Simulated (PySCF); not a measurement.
Geometry:
| atom | x (Å) | y (Å) | z (Å) |
| --- | --- | --- | --- |
| W1 | 0.001 | -0.003 | -0.323 |
| N2 | -0.010 | -0.010 | 2.021 |
| H3 | -0.745 | -0.609 | 2.393 |
| H4 | -0.163 | 0.918 | 2.413 |
| H5 | 0.869 | -0.351 | 2.409 |
| C6 | 0.007 | -0.009 | -2.316 |
| O7 | 0.011 | -0.013 | -3.468 |
| C8 | 2.061 | 0.003 | -0.352 |
| O9 | 3.207 | 0.007 | -0.406 |
| C10 | -2.058 | 0.001 | -0.360 |
| O11 | -3.204 | 0.004 | -0.419 |
| C12 | 0.000 | 2.056 | -0.367 |
| O13 | -0.001 | 3.201 | -0.429 |
| C14 | -0.001 | -2.063 | -0.348 |
| O15 | -0.007 | -3.209 | -0.404 |

Theory: σ from GIAO-KT2/pcSseg-1 (def2-TZVP on W), coordinates at the PBE0-D3(BJ)/def2-SVP level, in PySCF (isolated molecule, scalar relativity only through the core potential, one conformer, averaged over atoms made equivalent by symmetry, fast rotation or ring inversion).

References, each an isolated molecule treated in the same way: 13C, 1H against TMS; NH3 for 15N; 17O against H2O.

```json
{"atoms": "H3/H4/H5", "nucleus": "1H", "count": "3", "δ (ppm)": "1.32"}
{"atoms": "C6", "nucleus": "13C", "count": "1", "δ (ppm)": "197.3"}
{"atoms": "N2", "nucleus": "15N", "count": "1", "δ (ppm)": "?"}
{"atoms": "C8/C10/C12/C14", "nucleus": "13C", "count": "4", "δ (ppm)": "189.3"}
{"atoms": "O7", "nucleus": "17O", "count": "1", "δ (ppm)": "397.6"}
{"atoms": "O9/O11/O13/O15", "nucleus": "17O", "count": "4", "δ (ppm)": "?"}
```

**Question.** Estimate the values marked ?.

**Answer.** 
- N2: -5.0 ppm, nitrogen bonded to W, 3 H
- O9/O11/O13/O15: 385.6 ppm, oxygen bonded to C

W is described by an effective core potential, so it has no shielding of its own here; spin–orbit effects on the atoms bonded to it, which can be large, are absent, and the values of these neighbours are rough. Exchangeable OH/NH protons stand at their gas-phase positions; hydrogen bonding in a real sample shifts them, mostly to higher δ. Shifts are as computed, not scaled to solution data. Of 1211 compounds with measured shifts, 218 miss one by over three times the rms of a fit or turn the order of signals round; such compounds aren't used in these exercises. Unscaled 17O shifts of doubly bonded oxygen tend to come out too high, by tens of ppm or more. Experimental scales use liquid or dissolved standards, which lie at an offset from isolated NH3 (liquid NH3: subtract about 20 ppm) and H2O (liquid H2O: subtract about 36 ppm).

The KT2/pcSseg-1 W:def2-TZVP NMR shielding run behind this (15 atoms in its input) took 75 s on one thread of Arm Neoverse V1, with a peak memory of 1.4 GiB. The host was shared with other jobs, which can slow a run.
